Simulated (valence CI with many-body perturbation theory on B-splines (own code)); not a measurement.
## E1 line list for Rn2+

Computed by relativistic CI+MBPT: six valence electrons over a frozen Dirac-Fock core [Xe] 4f14 5d10, radial functions for each j: 9 s, 9 p, 8 d, 6 f, 3 g, 1 h, with the one-electron correlation potential Σ1 (screened to all orders), the two-electron term Σ2, the three-electron term Σ3, Breit, model QED; selected single and double excitations, second order for the rest, scaled by the run's own slope (own B-spline code, finite nucleus).

No measured levels were compared; by estimate levels hold to about 250 cm⁻¹ or 0.2 % of their energy and the worst to 1 %, as in measured heavy ions of charge 2 to 7. Among the levels kept, up to 1000 cm⁻¹ of a level comes from second order outside the variational space, and about a tenth of that is noise between levels of different J, which matters for small intervals.

Lines 51 to 100 of 135 in falling wavelength, among levels below 17.743 eV, chosen from the strongest by gf and those to the six lowest levels. Wavelengths and rates use the calculated energies, so an error of 200 cm⁻¹ moves a line at 391.2 nm by 0.78 % and its rate by three times that or more. Electric multipoles are in the length gauge, E1 and E2 with the static RPA response of the core. Weak lines are less certain than strong ones. Lines between different terms over intervals too small for the method are left out, as are lines whose strength nearly cancels. The highest levels of a list are the least certain.

Levels are named by their leading jj configuration (3d3/2^4 stands for four electrons in 3d with j = 3/2), which in mixed levels can hold well under half, so a name can repeat and another be missing. Letters in brackets count levels of one name in rising energy.

```csv
λ vac (nm),Upper,Lower,A (s⁻¹),S (a.u.) with core polarisation,S without
391.2,(6s^2 6p1/2^2 6p3/2 7p1/2) J=2,(6s^2 6p1/2^2 6p3/2 7s) J=2,1.22e+08,1.80e+01,1.84e+01
377.0,(6s^2 6p1/2^2 6p3/2 7p3/2) J=3,(6s^2 6p1/2^2 6p3/2 6d5/2) J=2,5.56e+06,1.03e+00,1.04e+00
371.8,(6s^2 6p1/2^2 6p3/2 7p3/2) J=1,(6s^2 6p1/2^2 6p3/2 6d5/2) J=2,1.09e+08,8.26e+00,8.24e+00
367.4,(6s^2 6p1/2^2 6p3/2 7p3/2) J=3,(6s^2 6p1/2^2 6p3/2 6d5/2) J=4,1.41e+08,2.41e+01,2.40e+01
350.1,(6s^2 6p1/2^2 6p3/2 7p3/2) J=1,(6s^2 6p1/2^2 6p3/2 6d3/2) J=0,1.37e+07,8.71e-01,8.67e-01
347.2,(6s^2 6p1/2^2 6p3/2 7p3/2) J=1,(6s^2 6p1/2^2 6p3/2 6d3/2) J=1,1.01e+08,6.25e+00,6.31e+00
346.4,(6s^2 6p1/2^2 6p3/2 7p3/2) J=2,(6s^2 6p1/2^2 6p3/2 6d5/2) J=2,2.83e+07,2.90e+00,2.86e+00
342.3,(6s^2 6p1/2^2 6p3/2 7p3/2) J=3,(6s^2 6p1/2^2 6p3/2 6d3/2) J=3,3.96e+07,5.48e+00,5.44e+00
324.9,(6s^2 6p1/2^2 6p3/2 7p3/2) J=2,(6s^2 6p1/2^2 6p3/2 6d3/2) J=1,1.01e+07,8.58e-01,9.03e-01
324.6,(6s^2 6p1/2^2 6p3/2 7p3/2) J=3,(6s^2 6p1/2^2 6p3/2 6d3/2) J=2,1.47e+07,1.74e+00,1.76e+00
323.5,(6s^2 6p1/2^2 6p3/2 6d3/2) J=1,(6s^2 6p3/2^4) J=0,4.86e+03,2.44e-04,3.71e-04
321.6,(6s^2 6p1/2^2 6p3/2 7p3/2) J=1,(6s^2 6p1/2^2 6p3/2 7s) J=1,1.44e+08,7.11e+00,7.27e+00
320.7,(6s^2 6p1/2^2 6p3/2 7p3/2) J=1,(6s^2 6p1/2^2 6p3/2 6d3/2) J=2,6.43e+06,3.14e-01,3.04e-01
316.9,(6s^2 6p1/2^2 6p3/2 7p3/2) J=2,(6s^2 6p1/2^2 6p3/2 6d3/2) J=3,7.25e+06,5.69e-01,5.63e-01
310.4,(6s^2 6p1/2^2 6p3/2 7p3/2) J=3,(6s^2 6p1/2^2 6p3/2 7s) J=2,2.93e+08,3.03e+01,3.11e+01
306.9,(6s^2 6p1/2^2 6p3/2 7p3/2) J=1,(6s^2 6p1/2^2 6p3/2 7s) J=2,8.85e+07,3.78e+00,3.91e+00
302.5,(6s^2 6p1/2^2 6p3/2 7p3/2) J=2,(6s^2 6p1/2^2 6p3/2 7s) J=1,1.74e+08,1.19e+01,1.22e+01
301.7,(6s^2 6p1/2^2 6p3/2 7p3/2) J=2,(6s^2 6p1/2^2 6p3/2 6d3/2) J=2,5.30e+05,3.59e-02,3.75e-02
292.3,(6s^2 6p1/2^2 6p3/2 7p3/2) J=0,(6s^2 6p1/2^2 6p3/2 6d3/2) J=1,6.34e+07,7.82e-01,8.03e-01
289.4,(6s^2 6p1/2^2 6p3/2 7p3/2) J=2,(6s^2 6p1/2^2 6p3/2 7s) J=2,1.52e+08,9.06e+00,9.25e+00
274.0,(6s^2 6p1/2^2 6p3/2 7p3/2) J=0,(6s^2 6p1/2^2 6p3/2 7s) J=1,1.21e+08,1.23e+00,1.29e+00
224.0,(6s^2 6p1/2^2 6p3/2 6d5/2) J=1,(6s^2 6p3/2^4) J=0,1.34e+05,2.22e-03,2.89e-03
181.4,(6s^2 6p1/2 6p3/2^2 6d3/2) J=1 [a],(6s^2 6p3/2^4) J=0,9.93e+04,8.78e-04,1.91e-03
170.7,(6s^2 6p1/2 6p3/2^2 7s) J=1,(6s^2 6p3/2^4) J=0,1.13e+06,8.33e-03,9.34e-03
160.4,(6s^2 6p1/2 6p3/2^2 6d3/2) J=1 [b],(6s^2 6p3/2^4) J=0,9.67e+05,5.91e-03,2.91e-03
153.8,(6s^2 6p1/2 6p3/2^2 6d5/2) J=1,(6s^2 6p3/2^4) J=0,2.02e+05,1.09e-03,3.86e-03
152.6,(6s^2 6p1/2^2 6p3/2 7s) J=2,(6s^2 6p1/2 6p3/2^3) J=2,5.29e+04,4.63e-04,8.38e-04
149.3,(6s^2 6p1/2^2 6p3/2 6d3/2) J=2,(6s^2 6p1/2 6p3/2^3) J=2,1.96e+06,1.61e-02,1.23e-02
149.2,(6s^2 6p1/2^2 6p3/2 7s) J=1,(6s^2 6p1/2 6p3/2^3) J=2,1.28e+06,6.29e-03,3.88e-03
145.9,(6s^2 6p1/2^2 6p3/2 6d3/2) J=3,(6s^2 6p1/2 6p3/2^3) J=2,1.74e+05,1.86e-03,2.12e-03
140.4,(6s^2 6p1/2^2 6p3/2 6d5/2) J=2,(6s^2 6p1/2 6p3/2^3) J=2,1.79e+05,1.22e-03,5.04e-03
139.7,(6s^2 6p1/2^2 6p3/2 7s) J=2,(6s^2 6p1/2 6p3/2^3) J=1,9.68e+05,6.52e-03,5.30e-03
137.1,(6s^2 6p1/2^2 6p3/2 6d3/2) J=2,(6s^2 6p1/2 6p3/2^3) J=1,7.82e+04,4.97e-04,8.30e-04
136.9,(6s^2 6p1/2^2 6p3/2 7s) J=1,(6s^2 6p1/2 6p3/2^3) J=1,2.83e+06,1.08e-02,1.18e-02
132.7,(6s^2 6p1/2^2 6p3/2 6d3/2) J=1,(6s^2 6p1/2 6p3/2^3) J=1,1.61e+07,5.59e-02,5.19e-02
132.3,(6s^2 6p1/2^2 6p3/2 6d3/2) J=0,(6s^2 6p1/2 6p3/2^3) J=1,4.87e+06,5.57e-03,6.63e-03
129.5,(6s^2 6p1/2^2 6p3/2 6d5/2) J=2,(6s^2 6p1/2 6p3/2^3) J=1,4.34e+06,2.32e-02,3.93e-02
123.6,(6s^2 6p1/2^2 6p3/2 6d5/2) J=3,(6s^2 6p1/2 6p3/2^3) J=2,2.36e+06,1.54e-02,1.67e-02
120.4,(6s^2 6p1/2^2 6p3/2 6d5/2) J=1,(6s^2 6p1/2 6p3/2^3) J=2,2.41e+06,6.23e-03,2.60e-03
112.3,(6s^2 6p1/2^2 6p3/2 6d5/2) J=1,(6s^2 6p1/2 6p3/2^3) J=1,4.91e+04,1.03e-04,2.85e-04
112.0,(6s 6p1/2^2 6p3/2^3) J=2,(6s^2 6p1/2 6p3/2^3) J=2,7.19e+05,2.49e-03,2.12e-02
106.6,(6s^2 6p1/2^2 6p3/2 7s) J=1,(6s^2 6p1/2^2 6p3/2^2) J=0,8.19e+07,1.47e-01,1.24e-01
105.5,(6s^2 6p1/2 6p3/2^2 7s) J=2 [a],(6s^2 6p1/2 6p3/2^3) J=2,6.18e+07,1.79e-01,1.65e-01
104.9,(6s 6p1/2^2 6p3/2^3) J=2,(6s^2 6p1/2 6p3/2^3) J=1,7.81e+06,2.22e-02,3.60e-03
104.0,(6s^2 6p1/2^2 6p3/2 6d3/2) J=1,(6s^2 6p1/2^2 6p3/2^2) J=0,1.06e+08,1.76e-01,1.67e-01
103.1,(6s^2 6p1/2 6p3/2^2 7s) J=1,(6s^2 6p1/2 6p3/2^3) J=2,2.42e+08,3.93e-01,3.91e-01
102.5,(6s^2 6p1/2 6p3/2^2 6d3/2) J=2,(6s^2 6p1/2 6p3/2^3) J=2,5.21e+06,1.38e-02,1.23e-02
101.9,(6s^2 6p1/2 6p3/2^2 6d5/2) J=3,(6s^2 6p1/2 6p3/2^3) J=2,2.59e+07,9.47e-02,1.10e-01
99.86,(6s^2 6p1/2 6p3/2^2 6d3/2) J=3,(6s^2 6p1/2 6p3/2^3) J=2,1.12e+07,3.86e-02,3.34e-02
99.22,(6s^2 6p1/2 6p3/2^2 6d3/2) J=1 [b],(6s^2 6p1/2 6p3/2^3) J=2,8.24e+07,1.19e-01,1.66e-01
```

The run behind this needed 29 min on one thread of Intel Xeon at 2.3 GHz. The host was shared with other jobs.
